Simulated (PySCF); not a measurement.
Two species compared at the same levels of theory.

First species: CH₈SSi₂.
SMILES: `C[SiH2]S[SiH3]`

Second species: C7H11FO.
SMILES: `OC[C@@H]1[C@H]2C[C@H](C2)[C@H]1F`

Levels: wB97X-D/def2-SVPD for HOMO energy, LUMO energy, HOMO–LUMO gap and static isotropic polarisability; TDDFT wB97X-D/def2-SVPD for lowest singlet excitation; TDA wB97X-D/def2-SVPD for lowest triplet excitation (Tamm–Dancoff); ΔSCF wB97X-D/def2-SVPD for vertical ionisation energy. Geometries: PBE0-D3(BJ)/def2-SVP. Each structure is a single optimised conformer of the isolated species, non-relativistic unless stated; the electronic structure was computed with PySCF and density fitting.

Dipoles, sizes and rotational constants follow the conformer. The torsions of the flexible species, by atom-mapped SMILES:
- `[CH3:1][SiH2:2][S:3][SiH3:4]`: C1–Si2–S3–Si4 180°

The conformers of `OC[C@@H]1[C@H]2C[C@H](C2)[C@H]1F` aren't listed.

```
                                property  column X  column Y
                             HOMO energy  -9.94 eV  -9.15 eV
                             LUMO energy   2.28 eV   1.60 eV
                           HOMO–LUMO gap  12.22 eV  10.75 eV
               lowest singlet excitation   7.47 eV   6.23 eV
lowest triplet excitation (Tamm–Dancoff)   7.22 eV   5.86 eV
         static isotropic polarisability   81.0 au   89.5 au
              vertical ionisation energy  10.29 eV   9.41 eV
```

(1) Which column belongs to which species?

(2) How does each property change from the first species to the second?

## Answers

(1) Column X is the second species and column Y the first. The first has 12 atoms and 58 electrons, the second 20 and 70.

(2) HOMO energy -0.79 eV; LUMO energy +0.68 eV; HOMO–LUMO gap +1.47 eV; lowest singlet excitation +1.24 eV; lowest triplet excitation (Tamm–Dancoff) +1.36 eV; static isotropic polarisability -8.5 au; vertical ionisation energy +0.88 eV.

On the first: The 10 singlets span 6.23 to 8.19 eV, and their oscillator strengths add up to 0.23. The polarisability is 13.27 Å³ as a volume (1 au = 0.148185 Å³), or 1.54 au for each of the 58 electrons.

On the second: The ΔSCF ionisation energy exceeds −ε(HOMO) by 0.35 eV with wB97X-D. The 10 singlets span 7.47 to 9.40 eV, and their oscillator strengths add up to 0.12.

Timing: of two timed runs behind this (TDDFT wB97X-D/def2-SVPD; inputs of 12 to 20 atoms), the shorter needed 62 s of wall time and the longer 14 min, on one thread (processor not recorded).
